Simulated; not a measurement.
All-electron atom: the lutetium ion Lu32+ in [Kr] 4d3. All-electron calculation, scalar-relativistic Kohn-Sham, r2SCAN, spin-polarised, spherical densities, finite nucleus; open shells are filled with parallel spins first (spin-orbit coupling, left out, can overturn this in heavy ions); meta-GGA in the generalised Kohn-Sham scheme; Fermi nuclear charge, rms radius 5.37 fm. Program: a radial shooting solver on a logarithmic mesh with Libxc functionals.

Local quantities along the radius. ELF = 1/(1 + alpha^2) is the electron localisation function; alpha = (tau - tau_W)/tau_unif compares the Pauli kinetic energy density with that of the uniform gas (summed over spins). tau is taken from the large components.

```
   r/bohr * ELF (the largest magnitude, 0.999, reaches the edge; | marks zero)
 0.001535 |                                                      *
 0.001983 |                                                      *
 0.002562 |                                                      *
 0.003309 |                                                      *
 0.004274 |                                                      *
 0.005566 |                                                      *
  0.00719 |                                                      *
 0.009287 |                                                     *
    0.012 |                                                   *
   0.0155 |                                            *
  0.02002 |                             *
  0.02607 |                  *
  0.03367 |                    *
  0.04349 |                                 *
  0.05618 |                                        *
  0.07258 |                                   *
   0.0945 |                    *
   0.1221 |                     *
   0.1577 |                                     *
   0.2037 |                                        *
   0.2631 |                    *
   0.3426 |               *
   0.4426 |                                         *
   0.5717 |                                          *
   0.7385 |                     *
    0.954 |*
    1.242 *
```

On this mesh the ELF has minima near r = 0.030, 0.11, 0.30 bohr, which separate the shells, and maxima near 0.056 (0.75), 0.18 (0.76), 0.50 (0.82).

Cost: the calculation behind this took 0.21 s on one thread (processor not recorded).
